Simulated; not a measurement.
Results at the PBE0-D4/def2-TZVP geometry: HOMO energy (B3LYP/def2-TZVPP) -6.31 eV; size of the dipole moment (PBE/def2-TZVPP) 1.21 D; HOMO energy (ωB97M-V/def2-TZVPP) -8.55 eV.

**Question.** Which molecule gave them?
A. `F[SiH]1CC[S][Zn]1`
B. `C[SiH2][AlH][OH]`
C. `BCC[SiH2]Cl`
D. `BC1(F)C=C1`

**Answer.** A. The others give `BCC[SiH2]Cl`: -8.07, 1.38, -10.49; `BC1(F)C=C1`: -8.14, 2.36, -10.62; `C[SiH2][AlH][OH]`: -7.10, 0.88, -9.28.

B3LYP here is the variant with VWN-RPA as its local correlation; programs differ in this.

Wall-clock times of runs on species here: PBE0-D4/def2-TZVP vibrational analysis (4 runs), 2.1 to 8.7 min each. They ran on 2 to 4 threads of various AMD EPYC and Intel Xeon processors (where recorded), plus one NVIDIA H100 GPU for one of the runs. Some shared hosts and GPUs; development build.
